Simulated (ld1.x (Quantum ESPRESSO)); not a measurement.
Al (Z = 13): TM pseudisation with PW91, non-relativistic reference atom.

```json
{
  "Element": "aluminium (Al)",
  "Generator": "ld1.x (Quantum ESPRESSO) 7.5",
  "Type": "norm-conserving Troullier–Martins (Kleinman–Bylander form)",
  "Functional": "PW91",
  "Relativity": "non-relativistic",
  "Frozen core": "[Ne]",
  "Valence charge": "3",
  "Reference configuration": "3s2 3p1",
  "Partial waves": "3s (bound): rc 2.35 bohr; 3p (bound): rc 1.90 bohr",
  "Local potential": "the p channel",
  "Core correction": "none"
}
```

All-electron outer shells of the reference configuration (PW91, non-relativistic, ld1.x):

| shell | level (eV) | outermost node (bohr) | outermost maximum (bohr) |
| --- | --- | --- | --- |
| 2p | -69.84 | – | 0.43 |
| 3s | -7.77 | 0.80 | 2.09 |
| 3p | -2.75 | 0.82 | 2.64 |

(1) Estimate the cutoffs (Ry, on a coarse ladder) from which the occupation-weighted sum of valence levels, in a spherical-Bessel basis at the reference potential, stays within 10 and 1 mRy of its value at 400 Ry.

(2) What does a ghost test show?

(3) Which valence shell sets the plane-wave cutoff?

(4) Tests: 3s2 3p0; 3s1 3p0; 3s2 3p0.5; 3s1 3p1; 3s0 3p3; 3s2 3p1.3; 3s1 3p2. Which has the largest error in its energy relative to the reference configuration, and how large is it?

Answers

(1) 8 Ry and 25 Ry.

(2) No extra level below or beside the all-electron valence levels (s, p, d, f tested).

(3) 3s: its level needs 18 Ry to come within 1 mRy, against 6 Ry for 3p.

(4) 3s0 3p3, with +23 meV (all-electron minus pseudo) on +10.40 eV.

Cost: the calculation behind this took 2.3 s of wall time on one thread (processor not recorded).
